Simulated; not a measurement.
Removal energies from the plutonium ion Pu11+, [Hg] 6p3, by Delta-SCF beside the eigenvalue of the level emptied. Method: scalar-relativistic Kohn-Sham, r2SCAN, spin-polarised, spherical densities, finite nucleus; meta-GGA in the generalised Kohn-Sham scheme; Fermi nuclear charge, rms radius of each element as measured or else 0.836 A^(1/3) + 0.57 fm; computed with a radial shooting solver on a logarithmic mesh with Libxc functionals. Open shells are filled with parallel spins first.

removed from                  final configuration  Delta-SCF (eV)  -eigenvalue (eV)
6p                                       [Hg] 6p2          176.54            169.15
6s                         [Xe] 4f14 5d10 6s1 6p3          208.45            201.00
5d                          [Xe] 4f14 5d9 6s2 6p3          293.68            281.59
5p            [Kr] 4d10 4f14 5s2 5p5 5d10 6s2 6p3          417.51            404.39

Time and hardware: 5 timed runs behind this took 0.22 to 0.24 s of wall time each (median 0.23 s), on one thread (processor not recorded).
